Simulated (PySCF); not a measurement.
## Telling isomers of C$_{7}$H$_{9}$N$_{3}$ apart by NMR

Theory: shieldings: GIAO PBE0/pcSseg-1, GFN2-xTB structure, in PySCF 2.14.0 with density-fitted response routines (one averaged value for each set of equivalent atoms, gas phase, one computed conformer, relativity neglected).

Scale: TMS for 1H (σ = 31.72 ppm), 13C (σ = 186.93 ppm) (reference shieldings calculated alike). Where no couplings were computed, multiplicities follow the n + 1 count of equivalent neighbours, and m marks all less simple cases (inequivalent or close neighbours, rings, F or P nearby). Shifts are as computed. Against solution values, carbons near 30 ppm lie about +3 ppm off and those near 130 ppm about +5 ppm. Of 1211 compounds with measured shifts, 218 miss one by over three times the rms of a fit or turn the order of signals round; such compounds aren't used in these exercises.

(1) Tabulate the signals of `C=C(C)c1ncnc(C)n1`, `Cc1nnncc1C1CC1`, `C#CCn1nnc(C)c1C` and their relative energies.

(2) What is the quickest way to tell Cc1nnncc1C1CC1 from C#CCn1nnc(C)c1C?

(3) What is the quickest way to tell C=C(C)c1ncnc(C)n1 from Cc1nnncc1C1CC1?

(4) What is the quickest way to tell C=C(C)c1ncnc(C)n1 from C#CCn1nnc(C)c1C?

Results:

(1) 
```tsv
SMILES	carbon types	δC	δH	E rel. (kcal/mol)
C=C(C)c1ncnc(C)n1	3×C 1×CH 1×CH2 2×CH3	183.7, 176.3, 171.4, 149.8, 134.9, 28.9, 22.5	9.20 (s, 1H), 7.72 (br s, 1H), 6.20 (br s, 1H), 2.84 (s, 3H), 2.33 (s, 3H)	0.0
Cc1nnncc1C1CC1	2×C 2×CH 2×CH2 1×CH3	160.0, 145.7, 140.3, 23.1, 16.2, 10.6	8.33 (s, 1H), 2.99 (s, 3H), 1.73 (m, 1H), 1.34 (m, 2H), 0.90 (m, 2H)	55.2
C#CCn1nnc(C)c1C	3×C 1×CH 1×CH2 2×CH3	145.3, 135.7, 82.6, 81.4, 39.4, 12.8, 10.3	5.13 (d, 2H), 2.57 (s, 3H), 2.53 (s, 3H), 1.83 (t, 1H)	60.9
```

Energies are electronic energies at PBE0/pcSseg-1 on these geometries, without zero-point or thermal terms, each for the one conformer computed, which needn't be the lowest.

(2) Count the carbon signals: 6 against 7. The first has an aromatic CH next to a ring nitrogen at 145.7 ppm, the second a terminal alkyne carbon (CH) at 81.4 ppm. Their most deshielded carbons lie at 160.0 and 145.3 ppm. In the proton spectra the most deshielded non-exchanging signals are 8.33 (s, 1H) and 5.13 (d, 2H).

(3) Count the carbon signals: 7 against 6. The first has a terminal =CH2 carbon at 134.9 ppm, the second a three-membered-ring carbon (CH2) at 16.2 ppm. Their most deshielded carbons lie at 183.7 and 160.0 ppm. In the proton spectra the most deshielded non-exchanging signals are 9.20 (s, 1H) and 8.33 (s, 1H).

(4) Both give the same number of carbon signals, with the same numbers of each carbon type, so the positions decide. The first has an aromatic CH between two ring heteroatoms at 171.4 ppm, the second an alkyne carbon (C) at 82.6 ppm. Their most deshielded carbons lie at 183.7 and 145.3 ppm. In the proton spectra the most deshielded non-exchanging signals are 9.20 (s, 1H) and 5.13 (d, 2H).

Run times: 3 timed runs behind this (PBE0/pcSseg-1 NMR shielding; inputs of 19 atoms) needed 32 s to 2 min of wall time each, on one thread (processor not recorded).
